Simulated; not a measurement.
Input (B3LYP-D3(BJ)/def2-TZVP):

Input:
```yaml
crystal:
  periodic: [false, false, false]
  atoms:
    - {symbol: Sb, position_ang: [0.00996895, -0.02853913, 0.00453624]}
    - {symbol: H, position_ang: [-1.73237680, -0.67159349, -0.02717580]}
    - {symbol: H, position_ang: [-0.54625584, 1.56382242, -0.24856653]}
    - {symbol: H, position_ang: [1.77021627, 0.56326655, 0.04439416]}
basis:
  gaussian:
    orbitals: def2-TZVP
hamiltonian:
  xc: b3lyp
  dispersion: d3bj
magnetization: {spin_polarized: true, initial_magnetization: 2}
phonons: {temperatures: {t_min: 298.15, t_max: 298.15, t_step: 100}}
```

Output:

```
WARN dft: RAYON_NUM_THREADS=1 ignored (pool sized by the plan → 1); use --threads N
Functional definition: B3LYP
integrals: 0.01 GiB planned
568 factors; their error is unknown
mean field: 0.18 GiB planned
mean field evaluation 1: about -6585.0774 eV, gradient 7.4e0 eV
mean field evaluation 2: about -6585.3076 eV, gradient 6.2e0 eV
mean field evaluation 4: about -6585.4879 eV, gradient 2.1e-1 eV
mean field evaluation 8: about -6585.6352 eV, gradient 5.2e-2 eV
mean field -6585.63518539 eV, -242.0176291593 hartree, gradient 4.3e-5 eV, S^2 2.013486; 0 other end points of the search recorded, 0 dependent functions left out
the calculation of the forces begins
reference -6585.63539897 eV, -242.0176370082 hartree; 14, 12 occupied and 54, 56 virtual orbitals, 568 factors
these checks for a lower state are left out or cut short: stability, starts, cluster_reference, orbital_swaps, neighbouring_geometries, increment
integrals: 0.01 GiB planned
568 factors; their error is unknown
mean field: 0.18 GiB planned
mean field evaluation 16: about -6585.4885 eV, gradient 2.8e-1 eV
mean field -6585.63515550 eV, -242.0176280607 hartree, gradient 2.4e-6 eV, S^2 2.013501; 0 other end points of the search recorded, 0 dependent functions left out
the calculation of the forces begins
reference -6585.63536904 eV, -242.0176359084 hartree; 14, 12 occupied and 54, 56 virtual orbitals, 568 factors
these checks for a lower state are left out or cut short: stability, starts, cluster_reference, orbital_swaps, neighbouring_geometries, increment
integrals: 0.01 GiB planned
568 factors; their error is unknown
mean field: 0.18 GiB planned
mean field -6585.63515937 eV, -242.0176282031 hartree, gradient 2.4e-6 eV, S^2 2.013471; 0 other end points of the search recorded, 0 dependent functions left out
the calculation of the forces begins
reference -6585.63537298 eV, -242.0176360530 hartree; 14, 12 occupied and 54, 56 virtual orbitals, 568 factors
these checks for a lower state are left out or cut short: stability, starts, cluster_reference, orbital_swaps, neighbouring_geometries, increment
integrals: 0.01 GiB planned
568 factors; their error is unknown
mean field: 0.18 GiB planned
mean field evaluation 32: about -6585.6350 eV, gradient 2.6e-1 eV
mean field -6585.63518007 eV, -242.0176289638 hartree, gradient 2.3e-6 eV, S^2 2.013475; 0 other end points of the search recorded, 0 dependent functions left out
the calculation of the forces begins
reference -6585.63539363 eV, -242.0176368120 hartree; 14, 12 occupied and 54, 56 virtual orbitals, 568 factors
these checks for a lower state are left out or cut short: stability, starts, cluster_reference, orbital_swaps, neighbouring_geometries, increment
integrals: 0.01 GiB planned
568 factors; their error is unknown
mean field: 0.18 GiB planned
mean field -6585.63518180 eV, -242.0176290272 hartree, gradient 2.3e-6 eV, S^2 2.013498; 0 other end points of the search recorded, 0 dependent functions left out
the calculation of the forces begins
reference -6585.63539539 eV, -242.0176368767 hartree; 14, 12 occupied and 54, 56 virtual orbitals, 568 factors
these checks for a lower state are left out or cut short: stability, starts, cluster_reference, orbital_swaps, neighbouring_geometries, increment
integrals: 0.01 GiB planned
568 factors; their error is unknown
mean field: 0.18 GiB planned
mean field -6585.63518033 eV, -242.0176289733 hartree, gradient 2.3e-6 eV, S^2 2.013455; 0 other end points of the search recorded, 0 dependent functions left out
the calculation of the forces begins
reference -6585.63539392 eV, -242.0176368226 hartree; 14, 12 occupied and 54, 56 virtual orbitals, 568 factors
these checks for a lower state are left out or cut short: stability, starts, cluster_reference, orbital_swaps, neighbouring_geometries, increment
integrals: 0.01 GiB planned
568 factors; their error is unknown
mean field: 0.18 GiB planned
mean field -6585.63517234 eV, -242.0176286796 hartree, gradient 2.3e-6 eV, S^2 2.013518; 0 other end points of the search recorded, 0 dependent functions left out
the calculation of the forces begins
reference -6585.63538591 eV, -242.0176365281 hartree; 14, 12 occupied and 54, 56 virtual orbitals, 568 factors
these checks for a lower state are left out or cut short: stability, starts, cluster_reference, orbital_swaps, neighbouring_geometries, increment
integrals: 0.01 GiB planned
568 factors; their error is unknown
mean field: 0.18 GiB planned
mean field evaluation 64: about -6585.6352 eV, gradient 1.2e-3 eV
mean field -6585.63516750 eV, -242.0176285016 hartree, gradient 2.3e-6 eV, S^2 2.013476; 0 other end points of the search recorded, 0 dependent functions left out
the calculation of the forces begins
reference -6585.63538108 eV, -242.0176363506 hartree; 14, 12 occupied and 54, 56 virtual orbitals, 568 factors
these checks for a lower state are left out or cut short: stability, starts, cluster_reference, orbital_swaps, neighbouring_geometries, increment
integrals: 0.01 GiB planned
568 factors; their error is unknown
mean field: 0.18 GiB planned
mean field -6585.63516978 eV, -242.0176285857 hartree, gradient 2.3e-6 eV, S^2 2.013497; 0 other end points of the search recorded, 0 dependent functions left out
the calculation of the forces begins
reference -6585.63538336 eV, -242.0176364344 hartree; 14, 12 occupied and 54, 56 virtual orbitals, 568 factors
Total energy: -6585.71625760 eV, -242.0206085078 hartree
Atom 0 at     0.009969    -0.028539     0.004536 Å, force    -0.000325     0.000931    -0.000148 eV/Å
Atom 1 at    -1.732377    -0.671593    -0.027176 Å, force     0.000010     0.000029    -0.000003 eV/Å
Atom 2 at    -0.546256     1.563822    -0.248567 Å, force     0.000341    -0.000977     0.000155 eV/Å
Atom 3 at     1.770216     0.563267     0.044394 Å, force    -0.000026     0.000017    -0.000004 eV/Å
Dipole moment:     0.018122    -0.051879     0.008246 e Å
Vibrations: 545.71 656.77 824.15 938.96 1452.91 1971.95 cm⁻¹, zero-point energy 0.396157 eV
```
